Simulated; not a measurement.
Reactions of ClGaH$_{2}$O$_{2}$ (`[OH][Ga]([OH])[Cl]`).

Program: an electronic-structure code. Geometries: PBE0-D4/def2-TZVP. ΔE: electronic, gas phase. CCSD(T)/CBS is the MP2 limit (def2-TZVPP, def2-QZVPP) plus CCSD(T) − MP2 in def2-TZVPP, frozen cores. This one scheme is used for every species, atoms too. No spin–orbit coupling; open shells (•) take unrestricted orbitals. Spin–orbit coupling would lower the free atoms: a little for Cl, O; clearly for Ga. Bonds to Br, Ga, Se are less sure, by a few kJ/mol each and by 10 to 20 or more in all where they break to atoms, as the def2 sets lack core-valence functions. Scalar relativity is left out up to krypton. Each species was taken in one conformer, which may not be the lowest.

```
                                                                                   reaction  MP2/CBS(def2) (kJ/mol)  CCSD(T)/CBS(def2) (kJ/mol)
                                  `[OH][Ga]([OH])[Cl]` + H₂Se → `[OH][Ga]([OH])[SeH]` + HCl                       8                          10
                                    `[OH][Ga]([OH])[Cl]` + HBr → `[OH][Ga]([Cl])[Br]` + H₂O                     -72                         -69
                                             `[OH][Ga]([OH])[Cl]` → Cl• + Ga• + 2 H• + 2 O•                    2144                        2053
                                    `[OH][Ga]([OH])[Cl]` + H₂S → `[OH][Ga]([OH])[SH]` + HCl                      23                          23
                                          `[OH][Ga]([OH])[Cl]` + H₂ → `[OH][GaH][Cl]` + H₂O                      33                          26
`[OH][Ga]([OH])[Cl]` + `C[O][Al]([CH3])[OH]` → `C[O][Ga]([OH])[Cl]` + `[CH3][Al]([OH])[OH]`                      -2                          -1
                                     `[OH][Ga]([OH])[Cl]` + H–F → `[OH][Ga]([OH])[F]` + HCl                      42                          39
                                           `[OH][Ga]([OH])[Cl]` → `[OH][Ga][Cl]`• + `[OH]`•                     491                         461
                                  `[OH][Ga]([OH])[Cl]` + CH₃OH → `C[O][Ga]([OH])[Cl]` + H₂O                       0                           0
                                    `[OH][Ga]([OH])[Cl]` + H₂S → `[OH][Ga]([SH])[Cl]` + H₂O                     -41                         -39
```

Largest T1 diagnostic: 0.015, for `[OH][Ga][Cl]`•.

Wall-clock times of runs on species here (2 to 12 atoms): PBE0-D4/def2-TZVPP single point (20 runs), 0.05 to 5.5 s each on 2 to 4 threads; CCSD(T)/def2-QZVPP single point (12 runs), 0.15 to 87 s each on 2 threads, plus one NVIDIA H100 GPU for 3 of the runs; MP2/def2-QZVPP single point (8 runs), 6 to 21 s each on 2 to 4 threads, plus one NVIDIA H100 GPU for 2 of the runs; PBE0-D4/def2-TZVP vibrational analysis (17 runs), 0.15 s to 2.3 min each on 2 to 4 threads, plus one NVIDIA H100 GPU for one of the runs. They ran on various AMD EPYC and Arm Neoverse processors (where recorded). Some hosts and some GPUs were shared with other jobs. The program was a development build.
